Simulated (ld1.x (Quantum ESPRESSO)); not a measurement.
gold (Au) PAW: all-electron and pseudo phase curves

Au (Z = 79), PAW, made with ld1.x (Quantum ESPRESSO) 7.5 (PBEsol, scalar-relativistic). Core [Kr] 4d10 4f14 5s2, reference 5p6 5d9 6s2 6p0. Waves: 6s (bound): rcut 2.05, rcutus 2.55 bohr; 6s channel at -0.15 Ry: rcut 2.05, rcutus 2.55 bohr; 5p (bound): rcut 1.55, rcutus 1.75 bohr; 6p (bound, empty): rcut 1.55, rcutus 1.75 bohr; 5d (bound): rcut 1.55, rcutus 2.05 bohr; 5d channel at -0.1 Ry: rcut 1.55, rcutus 2.05 bohr. Local part: all-electron potential smoothed inside 2.56 bohr (lloc = -1). Core correction: a·sin(br)/r model core, default radius (core density twice the valence density). Augmentation charge: BESSEL, radius 1.60 bohr.

The phase is arctan(r·u′/u) with u = r·R(r), unwrapped; energies in Ry, scanned from -7 to 5 Ry. A pole is an energy at which the radial function vanishes at the test radius. The pseudo phase is shifted by a multiple of π to meet the all-electron one at the reference energy, and phase errors are pseudo minus all-electron; the curves can meet again beyond the range given. Levels narrower than the energy grid can be missing from the lists of poles.

| channel | radius (bohr) | reference energy (Ry) | poles, all-electron | poles, pseudo | unbroken range about the reference energy with phases within 0.05 rad | phase error 1 Ry above the reference energy (rad) |
| --- | --- | --- | --- | --- | --- | --- |
| s | 2.79 | -0.49 | 0.92 | 0.92, 3.64 | below 2.9 | -0.000 |
| p | 2.79 | -0.08 | -4.58, 2.44 | -4.58, 2.45 | the whole range | +0.000 |
| d | 2.79 | -0.66 | -0.44 | -0.44 | the whole range | -0.000 |

Phases in the s channel:

```csv
E (Ry),all-electron,pseudo
-7.00,1.426,1.425
-6.74,1.423,1.422
-6.48,1.419,1.419
-6.22,1.415,1.415
-5.96,1.411,1.411
-5.70,1.407,1.407
-5.44,1.402,1.402
-5.18,1.397,1.397
-4.92,1.391,1.391
-4.66,1.385,1.385
-4.40,1.378,1.377
-4.14,1.370,1.370
-3.88,1.361,1.361
-3.62,1.350,1.350
-3.36,1.338,1.338
-3.10,1.324,1.324
-2.84,1.307,1.306
-2.58,1.285,1.285
-2.32,1.258,1.258
-2.06,1.221,1.221
-1.80,1.170,1.170
-1.54,1.092,1.092
-1.28,0.961,0.961
-1.02,0.703,0.703
-0.76,0.134,0.134
-0.50,-0.658,-0.658
-0.24,-1.108,-1.108
0.02,-1.315,-1.315
0.28,-1.428,-1.428
0.54,-1.500,-1.500
0.80,-1.551,-1.551
1.06,-1.591,-1.591
1.32,-1.624,-1.625
1.58,-1.654,-1.656
1.84,-1.683,-1.686
2.10,-1.713,-1.718
2.36,-1.745,-1.756
2.62,-1.782,-1.804
2.88,-1.827,-1.879
3.14,-1.886,-2.056
3.40,-1.968,-3.570
3.66,-2.095,-4.741
3.92,-2.314,-4.941
4.18,-2.722,-5.103
4.44,-3.349,-5.340
4.70,-3.872,-5.789
4.96,-4.160,-6.516
```

Timing: the run behind this took 4.6 s of wall time on one thread (processor not recorded).
